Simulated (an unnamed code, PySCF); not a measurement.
Molecule: GaP, net charge 0, triplet state. 
Geometry from a B3LYP-D3(BJ)/def2-TZVP (unnamed code) optimisation:
```
Ga
P 1 2.4802
```
Charge 0, spin multiplicity 3.

Property: vertical ionisation energy (to the quartet state of charge +1; each state is the SCF solution reached for its spin), in eV. Conventions: valence correlation only, UHF/UKS for unpaired electrons, spin-orbit terms neglected. The frozen core is the preceding noble-gas configuration, with the filled d and f shells of earlier blocks. Non-relativistic. CBS marks a two-point X^-3 extrapolation of the correlation energy; Hartree-Fock from the larger set.

```csv
level,program,vertical ionisation energy (eV),minus last row
r2SCAN/def2-TZVPD,unnamed code,7.60,0.03
CAM-B3LYP/def2-TZVPD,unnamed code,7.65,0.08
CCSD/def2-QZVPPD,unnamed code,7.47,-0.10
"CCSD/CBS(def2-TZVPPD,def2-QZVPPD)",unnamed code,7.52,-0.05
CCSD(T)/def2-SVPD,unnamed code,7.27,-0.30
CCSD(T)/def2-TZVPPD,unnamed code,7.44,-0.13
"CCSD(T)/CBS(def2-TZVPPD,def2-QZVPPD)",unnamed code,7.57,0.00
```

For comparison, minus the highest occupied orbital energy (PySCF): 4.78 eV at SVWN5/def2-TZVPD, 4.96 eV at TPSSh/def2-TZVPD, 4.63 eV at TPSS/def2-TZVPD.
